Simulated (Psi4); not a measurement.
Here is a job for Psi4.
```
memory 2 GB

molecule mol {
1 2
I     2.231551   -1.024411    0.445566
Si   -0.000000    0.000000    0.000000
I    -1.461591   -1.660099   -1.155676
I    -1.052513    0.673284    2.160248
I     0.282553    2.011226   -1.450138
}

set {
  basis def2-sv(p)
  reference uhf
  stability_analysis follow
  scf_type pk
}

energy('scf')
print_variables()
```

What does this run give for the nuclear repulsion energy, total energy, number of basis functions?


nuclear repulsion energy: 783.8150 Eh
total energy: -1475.257967 Ha
number of basis functions: 122

These values belong to the state on which the SCF converged, which isn't shown to be the lowest.
